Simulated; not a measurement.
Reactions of CH₅BO₂S, SMILES `BSC(O)O`.

Calculated with an electronic-structure code (gas phase, PBE0-D4/def2-TZVP geometries, no zero-point term in ΔE). CCSD(T)/CBS is the MP2 limit (def2-TZVPP, def2-QZVPP) plus CCSD(T) − MP2 in def2-TZVPP, frozen cores. This one scheme is used for every species, atoms too. Functionals use def2-TZVPP. Open shells (•) are unrestricted, without spin–orbit coupling. Spin–orbit coupling would lower the free atoms: a little for B, C, O, S. For Ge outer-core shells are correlated without core-valence functions, so the limit isn't a true one: a few kJ/mol of doubt a bond, and 10 to 20 or more in all where bonds break to atoms. Scalar relativity is left out up to krypton. Each species was taken in one conformer, which may not be the lowest.

```json
{"reaction": "`BSC(O)O` + `C[O][GeH3]` → `B[O][GeH3]` + `CSC(O)O`", "ωB97X-V (kJ/mol)": "-97", "r2SCAN-D4 (kJ/mol)": "-87", "PBE-D4 (kJ/mol)": "-82"}
{"reaction": "`BSC(O)O` → B• + C• + 5 H• + 2 O• + S•", "ωB97X-V (kJ/mol)": "3664", "r2SCAN-D4 (kJ/mol)": "3684", "PBE-D4 (kJ/mol)": "3768"}
{"reaction": "`BSC(O)O` + CH₃OH → `BSC(O)OC` + H₂O", "ωB97X-V (kJ/mol)": "-15", "r2SCAN-D4 (kJ/mol)": "-16", "PBE-D4 (kJ/mol)": "-15"}
{"reaction": "`BSC(O)O` + H–F → `OC(O)F` + `BS`", "ωB97X-V (kJ/mol)": "-29", "r2SCAN-D4 (kJ/mol)": "-22", "PBE-D4 (kJ/mol)": "-12"}
{"reaction": "`BSC(O)O` + H₂ → `BSCO` + H₂O", "ωB97X-V (kJ/mol)": "-66", "r2SCAN-D4 (kJ/mol)": "-59", "PBE-D4 (kJ/mol)": "-61"}
{"reaction": "`BSC(O)O` → `COB(O)S`", "ωB97X-V (kJ/mol)": "-325", "r2SCAN-D4 (kJ/mol)": "-323", "PBE-D4 (kJ/mol)": "-307"}
{"reaction": "`BSC(O)O` + H₂O → `OC(O)O` + `BS`", "ωB97X-V (kJ/mol)": "-23", "r2SCAN-D4 (kJ/mol)": "-15", "PBE-D4 (kJ/mol)": "-7"}
```

(1) Give the CCSD(T)/CBS values in the same order. (An estimate is asked.)

Largest T1 diagnostic: 0.015, for `BS`.

## Answers

(1) The program gave: -98, 3652, -20, -12, -75, -329, -11 kJ/mol.

Wall-clock times of runs on species here (2 to 13 atoms): PBE-D4/def2-TZVPP single point (14 runs), 0.1 to 6 s each on 2 to 4 threads, plus one NVIDIA H100 GPU for one of the runs; PBE0-D4/def2-TZVP vibrational analysis (10 runs), 0.15 s to 2 min each on 2 threads. They ran on various AMD EPYC and Arm Neoverse processors (where recorded). Some hosts and some GPUs were shared, and the program was a development build.
